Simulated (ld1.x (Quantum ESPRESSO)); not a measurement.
In (Z = 49): RRKJ pseudisation with PBEsol, scalar-relativistic reference atom.

Input for ld1.x (Quantum ESPRESSO) 7.5:

```
&input
   title='In', zed=49., rel=1, dft='PBESOL', iswitch=3,
   config='[Kr] 4d10 5s2 5p1',
   nld=3, rlderiv=2.60, eminld=-3.0, emaxld=5.0, deld=0.02
 /
 &inputp
   pseudotype=2, tm=.false., rho0=0.005, lloc=2,
   nlcc=.false.,
   file_pseudopw='In.UPF', file_wfcaegen='ae.wfc', file_wfcncgen='nc.wfc', file_beta='beta', file_chi='chi'
 /
3
5S  1  0   2.00   0.00  1.60  1.60  0.0
5P  2  1   1.00   0.00  2.40  2.40  0.0
4D  3  2  10.00   0.00  1.40  1.40  0.0
 &test
   configts(1)='4d10 5s2 5p1'
 /
```

Command:

```bash
ld1.x < In.in > In.out
```

Resulting log (shortened: banner, matrices, multipoles, cross overlaps and the repeated all-electron block are left out):

```
[... start of the log left out ...]
     Ekin =   12254.582321 Ry,    6127.291161 Ha,  166732.086414 eV
     Encl =  -28435.918271 Ry,  -14217.959136 Ha, -386890.377672 eV
     Eh   =    4736.999629 Ry,    2368.499814 Ha,   64450.163273 eV
     Exc  =    -313.585278 Ry,    -156.792639 Ha,   -4266.545055 eV

     normalization and overlap integrals

     s(1S/1S) =  1.000000  <r> =   0.0297  <r2> =    0.0012  r(max) =   0.0192
     s(2S/2S) =  1.000000  <r> =   0.1286  <r2> =    0.0195  r(max) =   0.1090
     s(2P/2P) =  1.000000  <r> =   0.1122  <r2> =    0.0154  r(max) =   0.0870
     s(3S/3S) =  1.000000  <r> =   0.3488  <r2> =    0.1392  r(max) =   0.3153
     s(3P/3P) =  1.000000  <r> =   0.3473  <r2> =    0.1400  r(max) =   0.3075
     s(4S/4S) =  1.000000  <r> =   0.8479  <r2> =    0.8144  r(max) =   0.7658
     s(4P/4P) =  1.000000  <r> =   0.9219  <r2> =    0.9730  r(max) =   0.8152
     s(3D/3D) =  1.000000  <r> =   0.3245  <r2> =    0.1251  r(max) =   0.2581
     s(4D/4D) =  1.000000  <r> =   1.1839  <r2> =    1.6866  r(max) =   0.9354
     s(5S/5S) =  1.000000  <r> =   2.6031  <r2> =    7.7877  r(max) =   2.1612
     s(5P/5P) =  1.000000  <r> =   3.7012  <r2> =   16.2566  r(max) =   2.8453

     ------------------------ End of All-electron run ------------------------

     --------------------- Generating NC pseudopotential ---------------------

      Generating local pot.: lloc=2, matching radius rcloc =   1.4000
     Message from routine compute phi:
     negative determinant

      ld=   1.044228 f2ae -1.444476 faenor  0.108970
           0        1242        1241   100.30140490406397

 %%%%%%%%%%%%%%%%%%%%%%%%%%%%%%%%%%%%%%%%%%%%%%%%%%%%%%%%%%%%%%%%%%%%%%%%%%%%%%
     Error in routine compute_chi (1):
     n is too large
 %%%%%%%%%%%%%%%%%%%%%%%%%%%%%%%%%%%%%%%%%%%%%%%%%%%%%%%%%%%%%%%%%%%%%%%%%%%%%%

     stopping ...
```

The run stopped because the Bessel-function wave could not be built (negative determinant in compute_phi), and the routine for χ then failed on it.

The run took about 0.64 s on one core of a shared server CPU.
